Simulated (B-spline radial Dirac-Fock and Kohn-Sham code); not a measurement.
Subshell cross sections of Db³⁺, photon energy 7410 eV

System: the Db³⁺ ion, configuration [Rn] 5f14 6d2 (predicted ground configuration).

These are calculated numbers from a radial B-spline solver; the model is a relativistic central-field model (Hartree-Slater potential of the initial state, Latter tail, multipole expansion of the photon field, Dirac-Fock thresholds). The asymmetry parameter β is from the dipole term alone. Kinetic energies are from the vacuum level. Open shells are spread statistically over j, without multiplet splitting.

The last column is dσ/dΩ = σ/(4π) · [1 + β P₂(cos θ)] at θ = 90° from the polarisation vector of linearly polarised light.

| subshell | electrons | binding (eV) | kinetic (eV) | σ (kb) | β | dσ/dΩ (kb/sr) |
| --- | --- | --- | --- | --- | --- | --- |
| M3 (3p3/2) | 4 | 6228.8 | 1181.2 | 36.6 | 1.02 | 1.42 |
| M4 (3d3/2) | 4 | 5515.4 | 1894.6 | 50.9 | 0.92 | 2.18 |
| M5 (3d5/2) | 6 | 5188.5 | 2221.5 | 65.9 | 1.13 | 2.27 |
| N1 (4s) | 2 | 2390.6 | 5019.4 | 3.22 | 1.52 | 0.0619 |
| N2 (4p1/2) | 2 | 2169.4 | 5240.6 | 4.22 | 1.64 | 0.0604 |
| N3 (4p3/2) | 4 | 1668.1 | 5741.9 | 10.5 | 1.60 | 0.167 |
| N4 (4d3/2) | 4 | 1324.9 | 6085.1 | 10.2 | 1.39 | 0.246 |
| N5 (4d5/2) | 6 | 1238.7 | 6171.3 | 13.2 | 1.37 | 0.331 |
| N6 (4f5/2) | 6 | 785.7 | 6624.3 | 4.01 | 1.03 | 0.155 |
| N7 (4f7/2) | 8 | 761.7 | 6648.3 | 4.80 | 0.98 | 0.195 |
| O1 (5s) | 2 | 608.3 | 6801.7 | 1.00 | 1.56 | 0.0176 |
| O2 (5p1/2) | 2 | 512.8 | 6897.2 | 1.24 | 1.71 | 0.0143 |
| O3 (5p3/2) | 4 | 379.9 | 7030.1 | 2.81 | 1.66 | 0.0375 |
| O4 (5d3/2) | 4 | 239.5 | 7170.5 | 2.28 | 1.45 | 0.0497 |
| O5 (5d5/2) | 6 | 219.8 | 7190.2 | 2.89 | 1.39 | 0.0707 |
| O6 (5f5/2) | 6 | 58.69 | 7351.3 | 0.616 | 1.02 | 0.0239 |
| O7 (5f7/2) | 8 | 55.45 | 7354.6 | 0.722 | 0.97 | 0.0295 |
| P1 (6s) | 2 | 122.1 | 7287.9 | 0.222 | 1.57 | 0.00380 |
| P2 (6p1/2) | 2 | 89.41 | 7320.6 | 0.238 | 1.72 | 0.00263 |
| P3 (6p3/2) | 4 | 65.17 | 7344.8 | 0.464 | 1.68 | 0.00594 |
| P4 (6d3/2) | 0.8 | 32.18 | 7377.8 | 0.0423 | 1.46 | 0.000908 |
| P5 (6d5/2) | 1.2 | 30.98 | 7379.0 | 0.0511 | 1.39 | 0.00124 |

Branching ratios of the spin-orbit partners (statistical value in brackets): 3d 1.29 (1.50), 4p 2.49 (2.00), 4d 1.29 (1.50), 4f 1.20 (1.33), 5p 2.26 (2.00), 5d 1.27 (1.50), 5f 1.17 (1.33), 6p 1.95 (2.00), 6d 1.21 (1.50).

Run: 13 s of CPU time on 1 thread of Neoverse-N1 (shared host), peak memory 0.49 GiB.
